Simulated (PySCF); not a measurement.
PySCF input (TPSSh/def2-TZVPD):

```python
from pyscf import gto, scf, dft

mol = gto.M(
    atom='''
    Te    0.02567394   -0.01476549    0.31479981
    F     0.61677838    1.22310707   -0.91040454
    F    -0.76511670   -1.13779537   -0.90843879
    ''',
    basis='def2-tzvpd',
    ecp='def2-tzvp',
    charge=1,
    spin=1,
    verbose=4,
)

mf = dft.UKS(mol, xc='tpssh').density_fit(auxbasis='def2-universal-jkfit')
mf.grids.level = 3
mf.conv_tol = 1e-9
mf.max_cycle = 100
mf.max_memory = 1500
mf.kernel()
if not mf.converged:
    mf = mf.newton()
    mf.kernel(mf.make_rdm1())
for _ in range(2):
    mo, _, stable, _ = mf.stability(return_status=True)
    if stable:
        break
    mf.kernel(mf.make_rdm1(mo, mf.mo_occ))
mf.analyze()
```

End of the output:

```
Extra cycle  E= -467.376137717427  delta_E= 1.28e-11  |g|= 7.97e-06  |ddm|= 9.7e-06
converged SCF energy = -467.376137717427  <S^2> = 0.75305002  2S+1 = 2.0030477
uhf_internal: lowest eigs of H = [0.22939088 0.28479382 0.35555516]
<class 'pyscf.df.df_jk.DFUKS'> wavefunction is stable in the internal stability analysis
**** SCF Summaries ****
Total Energy =                        -467.376137717427241
Nuclear Repulsion Energy =             139.960667713720483
One-electron Energy =                -1012.373779132240202
Two-electron Energy =                  405.036973701092563
Two-electron Coulomb Energy =          446.391597380465896
DFT Exchange-Correlation Energy =      -41.354623679373333
HOMO-LUMO gap [eV] =                     2.383640514028060
**** MO energy ****
                             alpha | beta                alpha | beta
MO #1   energy= -24.8838326306782  | -24.880929512232   occ= 1 | 1
MO #2   energy= -24.8838219046536  | -24.8809185423127  occ= 1 | 1
MO #3   energy= -6.58044480567054  | -6.57747035757565  occ= 1 | 1
MO #4   energy= -4.72619504272214  | -4.72516880394738  occ= 1 | 1
MO #5   energy= -4.72269779034148  | -4.72175939057666  occ= 1 | 1
MO #6   energy= -4.72083795339375  | -4.7140044551312   occ= 1 | 1
MO #7   energy= -1.95160854698704  | -1.95084604783656  occ= 1 | 1
MO #8   energy= -1.94721433678866  | -1.94555930450616  occ= 1 | 1
MO #9   energy= -1.94434716676977  | -1.93823908677205  occ= 1 | 1
MO #10  energy= -1.94250638483571  | -1.93531049232924  occ= 1 | 1
MO #11  energy= -1.94145518136909  | -1.93524029264104  occ= 1 | 1
MO #12  energy= -1.44548340856424  | -1.43947497051063  occ= 1 | 1
MO #13  energy= -1.4202706256672   | -1.4148692279013   occ= 1 | 1
MO #14  energy= -0.934968529305031 | -0.91017690633079  occ= 1 | 1
MO #15  energy= -0.744119239979451 | -0.741521218944047 occ= 1 | 1
MO #16  energy= -0.714467379874436 | -0.708327579304251 occ= 1 | 1
MO #17  energy= -0.709073769383951 | -0.687113098691589 occ= 1 | 1
MO #18  energy= -0.676452504663112 | -0.659736715471852 occ= 1 | 1
MO #19  energy= -0.661224468729542 | -0.659731422729402 occ= 1 | 1
MO #20  energy= -0.659797448243471 | -0.652693260264095 occ= 1 | 1
MO #21  energy= -0.526301560585136 | -0.438704386656688 occ= 1 | 0
MO #22  energy= -0.371414896788526 | -0.358979930110134 occ= 0 | 0
MO #23  energy= -0.345186749051049 | -0.327942917315042 occ= 0 | 0
MO #24  energy= -0.169010976134494 | -0.15883121588277  occ= 0 | 0
MO #25  energy= -0.123048785174829 | -0.106379446431909 occ= 0 | 0
MO #26  energy= -0.112442926746232 | -0.0989647342262742 occ= 0 | 0
MO #27  energy= -0.105875854187647 | -0.0982020188919433 occ= 0 | 0
MO #28  energy= -0.104381753372084 | -0.0942297666435738 occ= 0 | 0
MO #29  energy= -0.101592987378605 | -0.093445005985069 occ= 0 | 0
MO #30  energy= -0.101036493451716 | -0.0881954572146231 occ= 0 | 0
MO #31  energy= -0.0785101620824536 | -0.0754166510195589 occ= 0 | 0
MO #32  energy= -0.0644475636899537 | -0.0614995198875229 occ= 0 | 0
MO #33  energy= -0.00203218514343969 | -0.000940456906765047 occ= 0 | 0
MO #34  energy= 0.00308099374408177 | 0.00577410539956855 occ= 0 | 0
MO #35  energy= 0.00556449156586575 | 0.0108909886590736 occ= 0 | 0
MO #36  energy= 0.0147948687889404 | 0.0175251003658019 occ= 0 | 0
MO #37  energy= 0.0154923984062969 | 0.0194310124787761 occ= 0 | 0
MO #38  energy= 0.0195965874171787 | 0.0205057750636744 occ= 0 | 0
MO #39  energy= 0.0455247641604839 | 0.0592530106886118 occ= 0 | 0
MO #40  energy= 0.0563181255725621 | 0.0610598909655419 occ= 0 | 0
MO #41  energy= 0.0593148175948313 | 0.0633021799334366 occ= 0 | 0
MO #42  energy= 0.0929022161055358 | 0.0981435578265625 occ= 0 | 0
MO #43  energy= 0.0956921852422648 | 0.115857183179401  occ= 0 | 0
MO #44  energy= 0.0967219507094526 | 0.118855002066834  occ= 0 | 0
MO #45  energy= 0.103734802940308  | 0.122250380108848  occ= 0 | 0
MO #46  energy= 0.121633784978938  | 0.137109371780269  occ= 0 | 0
MO #47  energy= 0.157497842414234  | 0.161642763024343  occ= 0 | 0
MO #48  energy= 0.182913697245521  | 0.190162682088335  occ= 0 | 0
MO #49  energy= 0.237507228895457  | 0.245752514637511  occ= 0 | 0
MO #50  energy= 0.25488382052064   | 0.262984284458373  occ= 0 | 0
MO #51  energy= 0.286727129125747  | 0.290150256450149  occ= 0 | 0
MO #52  energy= 0.288102200468359  | 0.294124104142702  occ= 0 | 0
MO #53  energy= 0.35816770039103   | 0.36987486238547   occ= 0 | 0
MO #54  energy= 0.358992246224478  | 0.383671629313731  occ= 0 | 0
MO #55  energy= 0.382258254036719  | 0.384184541974547  occ= 0 | 0
MO #56  energy= 0.432498385969791  | 0.434529727248857  occ= 0 | 0
MO #57  energy= 0.443674165273578  | 0.447445668335134  occ= 0 | 0
MO #58  energy= 0.475796369552458  | 0.476472594480549  occ= 0 | 0
MO #59  energy= 0.484576547641798  | 0.487893440290672  occ= 0 | 0
MO #60  energy= 0.49659560131471   | 0.502729899661437  occ= 0 | 0
MO #61  energy= 0.497341326096815  | 0.506535764191662  occ= 0 | 0
MO #62  energy= 0.518332689125122  | 0.526850281958504  occ= 0 | 0
MO #63  energy= 0.549556165682837  | 0.563828967304628  occ= 0 | 0
MO #64  energy= 0.566435537560498  | 0.583179953689656  occ= 0 | 0
MO #65  energy= 0.613815037587223  | 0.631020769566645  occ= 0 | 0
MO #66  energy= 0.628556149826192  | 0.640032585879279  occ= 0 | 0
MO #67  energy= 0.695422592050445  | 0.714769620832254  occ= 0 | 0
MO #68  energy= 0.792725892135076  | 0.795333491940272  occ= 0 | 0
MO #69  energy= 0.809119725490417  | 0.813343017710898  occ= 0 | 0
MO #70  energy= 0.809598645709289  | 0.816765480701139  occ= 0 | 0
MO #71  energy= 0.852133550555489  | 0.85467980354239   occ= 0 | 0
MO #72  energy= 0.856537924777196  | 0.859319947301112  occ= 0 | 0
MO #73  energy= 0.860093499950152  | 0.881517521653712  occ= 0 | 0
MO #74  energy= 0.90056021238884   | 0.902159514251295  occ= 0 | 0
MO #75  energy= 0.92097745639379   | 0.928983356157122  occ= 0 | 0
MO #76  energy= 0.995432962954409  | 1.00564931666364   occ= 0 | 0
MO #77  energy= 1.0210224038855    | 1.02807248499842   occ= 0 | 0
MO #78  energy= 1.10274647705183   | 1.12213928757567   occ= 0 | 0
MO #79  energy= 1.10386480398514   | 1.12348648838456   occ= 0 | 0
MO #80  energy= 1.13087792543538   | 1.14179383533457   occ= 0 | 0
MO #81  energy= 1.22146825738235   | 1.23111896871377   occ= 0 | 0
MO #82  energy= 1.31721556114494   | 1.32019579677996   occ= 0 | 0
MO #83  energy= 1.9390751464305    | 1.94395708659622   occ= 0 | 0
MO #84  energy= 1.96562240690548   | 1.96817339934361   occ= 0 | 0
MO #85  energy= 1.98229596803847   | 1.98609870776826   occ= 0 | 0
MO #86  energy= 1.98922327834295   | 1.99393592229151   occ= 0 | 0
MO #87  energy= 1.99580760938652   | 2.00212918615812   occ= 0 | 0
MO #88  energy= 2.00410838204612   | 2.0072461696248    occ= 0 | 0
MO #89  energy= 2.01479334392062   | 2.02113772647642   occ= 0 | 0
MO #90  energy= 2.08819298087095   | 2.08992284598423   occ= 0 | 0
MO #91  energy= 2.29148510237002   | 2.29635734298095   occ= 0 | 0
MO #92  energy= 2.46520880875671   | 2.46902448078756   occ= 0 | 0
MO #93  energy= 2.49142154508188   | 2.49709205618914   occ= 0 | 0
MO #94  energy= 2.59239006957827   | 2.5975737447763    occ= 0 | 0
MO #95  energy= 2.60251304233493   | 2.61289154613953   occ= 0 | 0
MO #96  energy= 2.60752234405938   | 2.61520978204811   occ= 0 | 0
MO #97  energy= 2.66443729598351   | 2.67161955425277   occ= 0 | 0
MO #98  energy= 2.77360804421633   | 2.77609417177056   occ= 0 | 0
MO #99  energy= 2.82512664789239   | 2.82905762228572   occ= 0 | 0
MO #100 energy= 3.0456917521723    | 3.05610481967357   occ= 0 | 0
MO #101 energy= 3.05037580236748   | 3.05659356298993   occ= 0 | 0
MO #102 energy= 3.0536005888171    | 3.06150653000237   occ= 0 | 0
MO #103 energy= 3.14326993813802   | 3.14573072888171   occ= 0 | 0
MO #104 energy= 3.3074803762113    | 3.31115329449533   occ= 0 | 0
[...]
```
